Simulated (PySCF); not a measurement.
C7H7N.
Numbering: `[N:1]#[C:2][CH2:3][C:4]#[C:5][CH:6]1[CH2:7][CH2:8]1` (hydrogens: H9, H10 on C3; H11 on C6; H12, H13 on C7; H14, H15 on C8)

Structure used (GFN2-xTB), in Å, numbered top down from 1:
```xyz
15
C7H7N angstrom
N      3.5190    0.5062   -1.5556
C      3.1320   -0.0174   -0.6168
C      2.6238   -0.6748    0.5659
C      1.1822   -0.4931    0.6392
C     -0.0064   -0.3351    0.6756
C     -1.4202   -0.1411    0.7160
C     -2.1878   -0.1012   -0.5797
C     -1.9920    1.1554    0.2039
H      3.1083   -0.2424    1.4488
H      2.8693   -1.7415    0.5117
H     -1.9007   -0.6012    1.5722
H     -3.1673   -0.5542   -0.5992
H     -1.6300   -0.2183   -1.4963
H     -1.3002    1.8893   -0.1808
H     -2.8344    1.5772    0.7307
```

Computed geometry: GFN2-xTB, gas phase.

Take the most abundant isotopes and a rigid rotor. 

Q: Give the principal moments of inertia and the rotational constants in MHz.

A: Ia = 98.76, Ib = 563.03, Ic = 619.00 u·Å²; 505379 MHz·u·Å²/I gives A = 5117, B = 897.6, C = 816.4 MHz.

Q: What kind of rotor is it?

A: A near-prolate asymmetric top: κ = (2 × 897.6 − 5117 − 816.4)/(5117 − 816.4) = -0.96.

Q: What does the inertial defect say?

A: Not planar: Δ = Ic − Ia − Ib = -42.79 u·Å². For a rigid frame Δ = −2 Σ m c², so Σ m c² = 21.39 u·Å² lies off the ab plane: 8.01 from hydrogen and 13.39 from heavier atoms. The atom farthest from that plane is 1.27 Å away.

Q: Give the other two planar moments, Paa and Pbb, and the rms extents of the mass along the axes.

A: Paa = Σ m a² = (Ib + Ic − Ia)/2 = 541.64 and Pbb = Σ m b² = (Ia + Ic − Ib)/2 = 77.36 u·Å². With the mass M = 105.06 u, the rms extents √(P/M) along a, b and c are 2.27, 0.86, 0.45 Å.

Q: Where do the levels up to J = 3 lie, in MHz?

A: Above 0(0,0):
J = 1: 1(0,1) 1714, 1(1,1) 5934, 1(1,0) 6015
J = 2: 2(0,2) 5141, 2(1,2) 9281, 2(1,1) 9524, 2(2,1) 22184, 2(2,0) 22185
J = 3: 3(0,3) 10278, 3(1,3) 14300, 3(1,2) 14787, 3(2,2) 27326, 3(2,1) 27331, 3(3,1) 48628, 3(3,0) 48628
The levels of one J sum to (2J + 1)J(J + 1)(A + B + C)/3.

Not checked by GFN2-xTB frequencies. Zero-point vibration and centrifugal distortion are left out.

The B3LYP/pcJ-1 indirect spin-spin coupling run behind this (15 atoms in its input) took 81 s on one thread of Arm Neoverse V2, with a peak memory of 1.1 GiB. The host was shared with other jobs.
